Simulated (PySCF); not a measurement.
## Computed vibrations of Sm(HCOO)3

Sm(HCOO)3 (singlet in the valence; each metal's 4f electrons, 5 of them, lie in its core potential, out of spins and levels). PySCF 2.14.0, RKS B3LYP, Sm lcecp-1-SVP with ECP51, O def2-SVP, C def2-SVP, H def2-SVP; non-relativistic Hamiltonian with scalar-relativistic core potentials where named; density fitting; no spin-orbit coupling. Central differences of gradients.

```xyz
13

Sm    0.0000    0.0000    0.0000
O     2.1274    0.0000    1.1038
O     2.1274    0.0000   -1.1038
C     2.7467    0.0000    0.0000
H     3.8576    0.0000    0.0000
O    -1.0637    1.8424    1.1038
O    -1.0637    1.8424   -1.1038
C    -1.3734    2.3787    0.0000
H    -1.9288    3.3407    0.0000
O    -1.0637   -1.8424    1.1038
O    -1.0637   -1.8424   -1.1038
C    -1.3734   -2.3788    0.0000
H    -1.9288   -3.3408    0.0000
```

Run from Python with OMP_NUM_THREADS=4. Where DIIS fails, smearing, a level shift and second-order steps follow.
It took 2.3 min on 4 threads of Arm Neoverse V1, on a shared host.

Q: What are the harmonic wavenumbers and infrared intensities?

A: Modes are labelled in D3h; negative numbers are unstable modes, those under 60 cm⁻¹ near the noise; a finer grid moves soft modes by up to 10 cm⁻¹.
| cm⁻¹ | km/mol | symmetry |
| --- | --- | --- |
| -57 | – | a1'' |
| 16 | 0.0 | e'' |
| 16 | 0.0 | e'' |
| 48 | 6.1 | a2'' |
| 73 | 0.3 | e' |
| 73 | 0.3 | e' |
| 213 | 0.0 | a2' |
| 242 | 13.0 | e' |
| 242 | 13.0 | e' |
| 249 | 10.3 | a2'' |
| 262 | 0.0 | e'' |
| 262 | 0.0 | e'' |
| 295 | 0.0 | a1' |
| 326 | 138.9 | e' |
| 326 | 138.9 | e' |
| 818 | 117.3 | e' |
| 818 | 117.3 | e' |
| 832 | 0.0 | a1' |
| 1075 | 0.0 | a2' |
| 1076 | 0.2 | e' |
| 1076 | 0.2 | e' |
| 1342 | 0.0 | e'' |
| 1342 | 0.0 | e'' |
| 1344 | 170.2 | a2'' |
| 1407 | 240.8 | e' |
| 1407 | 240.8 | e' |
| 1413 | 0.0 | a1' |
| 1612 | 0.0 | e'' |
| 1612 | 0.0 | e'' |
| 1633 | 994.6 | a2'' |
| 3040 | 121.3 | e' |
| 3040 | 121.3 | e' |
| 3042 | 0.0 | a1' |

Q: Is this a minimum?

A: Probably not: 1 unstable, though so soft as to be near the noise; the lowest moves the atoms so:
```
Sm   0.00  0.00  0.00
O    0.00 -0.41  0.00
O    0.00  0.41  0.00
C    0.00  0.00  0.00
H    0.00  0.00  0.00
O    0.35  0.20  0.00
O   -0.35 -0.20  0.00
C    0.00  0.00  0.00
H    0.00  0.00  0.00
O   -0.35  0.20  0.00
O    0.35 -0.20  0.00
C    0.00  0.00  0.00
H    0.00  0.00  0.00
```

An lcecp potential fixes the number of 4f electrons, so in runs with it no electron can move into or out of that shell.
